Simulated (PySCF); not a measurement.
Isomers of C8H9OP, mass 152.039 u with the commonest isotopes. Method: PBE0/pcSseg-1 in PySCF (dipole) on a GFN2-xTB geometry, gas phase. One conformer each, none proved a minimum here; rigid rotors.

**Question.** Order these by rotational constant B, largest first.
A. `[CH3:1][C:2](=[O:3])[c:4]1[cH:5][cH:6][cH:7][p:8][c:9]1[CH3:10]` with C1–C2–C4–C5 -49°
B. `[CH:1]#[C:2][CH2:3][P:4]1(=[O:5])[CH:6]=[CH:7][CH2:8][CH:9]=[CH:10]1` with C2–C3–P4–O5 180°, C3–P4–C6–C7 -95°, C6–C7–C8–C9 -25°, C7–C8–C9–C10 25°, C3–P4–C10–C9 94°
C. `[CH3:1][c:2]1[cH:3][c:4]([CH3:5])[p:6][c:7]([CH:8]=[O:9])[cH:10]1` with P6–C7–C8–O9 0°
D. `[CH:1]#[C:2][c:3]1[p:4][c:5]([CH3:6])[o:7][c:8]1[CH2:9][CH3:10]` with O7–C8–C9–C10 99°
E. `[CH:1]#[C:2][CH2:3][P@@:4](=[O:5])([C:6]#[C:7][CH3:8])[CH:9]=[CH2:10]` with C2–C3–P4–O5 178°, C3–P4–C9–C10 126°
F. `[CH3:1][C:2](=[O:3])[c:4]1[cH:5][cH:6][p:7][cH:8][c:9]1[CH3:10]` with C1–C2–C4–C5 34°

**Answer.** B (1281 MHz), C (1020 MHz), D (970.4 MHz), A (942.7 MHz), E (897.3 MHz), F (865.2 MHz).

**Question.** Order these by rotational constant A, largest first.
A. `[CH2:1]=[CH:2][c:3]1[p:4][cH:5][o:6][c:7]1[CH:8]1[CH2:9][CH2:10]1` with C1–C2–C3–P4 5°, O6–C7–C8–C9 33°
B. `[CH3:1][C:2](=[O:3])[c:4]1[cH:5][cH:6][p:7][cH:8][c:9]1[CH3:10]` with C1–C2–C4–C5 34°
C. `[CH3:1][c:2]1[cH:3][c:4]([CH3:5])[p:6][c:7]([CH:8]=[O:9])[cH:10]1` with P6–C7–C8–O9 0°
D. `[CH:1]#[C:2][CH2:3][P@@:4](=[O:5])([C:6]#[C:7][CH3:8])[CH:9]=[CH2:10]` with C2–C3–P4–O5 178°, C3–P4–C9–C10 126°
E. `[CH:1]#[C:2][CH2:3][P:4]1(=[O:5])[CH:6]=[CH:7][CH2:8][CH:9]=[CH:10]1` with C2–C3–P4–O5 180°, C3–P4–C6–C7 -95°, C6–C7–C8–C9 -25°, C7–C8–C9–C10 25°, C3–P4–C10–C9 94°
F. `[CH3:1][C:2](=[O:3])[c:4]1[cH:5][cH:6][cH:7][p:8][c:9]1[CH3:10]` with C1–C2–C4–C5 -49°
G. `[CH:1]#[C:2][c:3]1[p:4][c:5]([CH3:6])[o:7][c:8]1[CH2:9][CH3:10]` with O7–C8–C9–C10 99°

**Answer.** B (2108 MHz), F (1955 MHz), A (1895 MHz), G (1646 MHz), C (1539 MHz), E (1387 MHz), D (1197 MHz).

**Question.** Order these by radius of gyration √(Σ m r²/M), smallest first.
A. `[CH:1]#[C:2][CH2:3][P:4]1(=[O:5])[CH:6]=[CH:7][CH2:8][CH:9]=[CH:10]1` with C2–C3–P4–O5 180°, C3–P4–C6–C7 -95°, C6–C7–C8–C9 -25°, C7–C8–C9–C10 25°, C3–P4–C10–C9 94°
B. `[CH:1]#[C:2][CH2:3][P@@:4](=[O:5])([C:6]#[C:7][CH3:8])[CH:9]=[CH2:10]` with C2–C3–P4–O5 178°, C3–P4–C9–C10 126°
C. `[CH3:1][C:2](=[O:3])[c:4]1[cH:5][cH:6][cH:7][p:8][c:9]1[CH3:10]` with C1–C2–C4–C5 -49°
D. `[CH2:1]=[CH:2][c:3]1[p:4][cH:5][o:6][c:7]1[CH:8]1[CH2:9][CH2:10]1` with C1–C2–C3–P4 5°, O6–C7–C8–C9 33°
E. `[CH3:1][c:2]1[cH:3][c:4]([CH3:5])[p:6][c:7]([CH:8]=[O:9])[cH:10]1` with P6–C7–C8–O9 0°

**Answer.** A (2.070 Å), C (2.247 Å), D (2.299 Å), E (2.323 Å), B (2.386 Å).

```json
{"SMILES": "C#CC[P@@](=O)(C#CC)C=C", "point group": "C1", "Ia (u·Å²)": "422.19", "Ib (u·Å²)": "563.20", "Ic (u·Å²)": "745.94", "κ": "-0.15", "μa (D)": "2.13", "μb (D)": "2.11", "μc (D)": "2.65"}
{"SMILES": "C=Cc1pcoc1C1CC1", "point group": "near Cs", "Ia (u·Å²)": "266.75", "Ib (u·Å²)": "556.48", "Ic (u·Å²)": "783.58", "κ": "-0.58", "μa (D)": "1.95", "μb (D)": "0.66", "μc (D)": "0.01"}
{"SMILES": "CC(=O)c1cccpc1C", "point group": "C1", "Ia (u·Å²)": "258.57", "Ib (u·Å²)": "536.12", "Ic (u·Å²)": "741.27", "κ": "-0.59", "μa (D)": "0.13", "μb (D)": "2.57", "μc (D)": "1.41"}
{"SMILES": "Cc1cc(C)pc(C=O)c1", "point group": "–", "Ia (u·Å²)": "328.34", "Ib (u·Å²)": "495.34", "Ic (u·Å²)": "817.43", "κ": "-0.13", "μa (D)": "4.62", "μb (D)": "1.88", "μc (D)": "0.09"}
{"SMILES": "C#CCP1(=O)C=CCC=C1", "point group": "Cs", "Ia (u·Å²)": "364.35", "Ib (u·Å²)": "394.43", "Ic (u·Å²)": "544.44", "κ": "0.54", "μa (D)": "4.78", "μb (D)": "0.45", "μc (D)": "0.00"}
{"SMILES": "C#Cc1pc(C)oc1CC", "point group": "C1", "Ia (u·Å²)": "306.95", "Ib (u·Å²)": "520.79", "Ic (u·Å²)": "782.99", "κ": "-0.35", "μa (D)": "0.10", "μb (D)": "1.94", "μc (D)": "0.16"}
{"SMILES": "CC(=O)c1ccpcc1C", "point group": "C1", "Ia (u·Å²)": "239.78", "Ib (u·Å²)": "584.15", "Ic (u·Å²)": "794.27", "κ": "-0.69", "μa (D)": "0.12", "μb (D)": "1.49", "μc (D)": "1.06"}
```

Cost: 7 timed runs behind this (PBE0/pcSseg-1 NMR shielding; inputs of 19 atoms) needed 34 s to 2.2 min of wall time each (median 50 s), on one thread of various Arm Neoverse and Intel Xeon processors (where recorded). Some hosts were shared, so the times are rough.
